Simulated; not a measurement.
Reaction (redistribution): `[NH2][Zn][AlH][Cl]` + `BNB` → `B[NH][AlH][Cl]` + `[BH2][Zn][NH2]`

Calculated with an electronic-structure code (gas phase, PBE0-D4/def2-TZVP geometries, no zero-point term in ΔE). CBS: MP2 limit from def2 TZ/QZ plus the TZ coupled-cluster correction, frozen cores. DFT in def2-TZVPP. Scalar relativity is left out up to krypton. One conformer a species, not always the lowest. Close contacts that the SMILES don't draw, and that count in the energies: H···Al 1.99 Å in `B[NH][AlH][Cl]`.

`[NH2][Zn][AlH][Cl]`:

```xyz
7

N     0.250   -0.117   -2.195
Zn   -0.011   -0.090   -0.393
Al   -0.267   -0.096    2.042
Cl    0.717    1.442    3.112
H    -0.298   -0.677   -2.828
H     0.694    0.633   -2.702
H    -1.086   -1.095    2.965
```

`BNB`:

Z-matrix (Å, degrees):
```
B
N 1 1.417
H 1 1.197 2 119.5
H 1 1.194 2 118.5 3 180.0
B 2 1.417 1 125.8 3 -180.0
H 2 1.011 1 117.1 3 0.0
H 5 1.197 2 119.4 1 -180.0
H 5 1.194 2 118.5 1 -0.0
```

`B[NH][AlH][Cl]`:

Cartesian coordinates in Å:
```
B -0.851 0.623 -0.543
N -0.190 0.729 0.656
Al 0.685 -0.829 0.363
Cl 2.626 -0.742 -0.439
H -0.569 -0.450 -1.133
H -1.612 1.352 -1.097
H -0.253 1.517 1.275
H 0.163 -2.199 0.919
```

`[BH2][Zn][NH2]`:

```xyz
7

B     0.330    0.199   -1.882
Zn   -0.014   -0.010    0.114
N    -0.302   -0.186    1.895
H     0.873   -0.648   -2.534
H     0.000    1.178   -2.491
H    -0.088   -1.010    2.433
H    -0.799    0.478    2.465
```

Q: Is it downhill or uphill in electronic energy at CCSD(T)/CBS, and by how much? (Estimate.)

A: The calculation gave: Uphill: ΔE = +81.2 kJ/mol.

Q: What do these levels give: PBE-D4, CAM-B3LYP-D4, r2SCAN, r2SCANh, HF/def2-SVP, HF/def2-TZVPP? (Best estimate.)

A: the program gave: PBE-D4 82.6, CAM-B3LYP-D4 89.0, r2SCAN 75.0, r2SCANh 77.9, HF/def2-SVP 117.0, HF/def2-TZVPP 113.2 kJ/mol.

Largest T1 diagnostic among the species: 0.016.

Leaving LDA and LC-ωPBE aside and taking each functional with its dispersion term where it has one, the values, not all of them listed here, spread over 22.4 kJ/mol, from r2SCAN-D4 to BHLYP-D4. LDA lies −8.0 kJ/mol from PBE without D4. From PBE to PBE0 (25 % exact exchange), in def2-TZVPP and without D4, ΔE moves by +4.1 kJ/mol.

Wall times of runs on species here (7 to 8 atoms): CCSD(T)/def2-SVP single point (2 runs), 0.5 to 1.2 s each; BHLYP-D4/def2-TZVPP single point (4 runs), 0.8 to 4.7 s each; LC-wPBE/def2-TZVPP single point (3 runs), 1.6 to 3.5 s each; B3LYP-D4/def2-TZVPP single point (4 runs), 1.1 to 6.5 s each; CCSD(T)/def2-TZVPP single point (2 runs), 6.5 to 17 s each; PBE0-D4/def2-TZVP vibrational analysis (4 runs), 24 s to 2.1 min each. They ran on 2 threads of various Arm Neoverse and Intel Xeon processors (where recorded). Some hosts were shared with other jobs. The program was a development build.
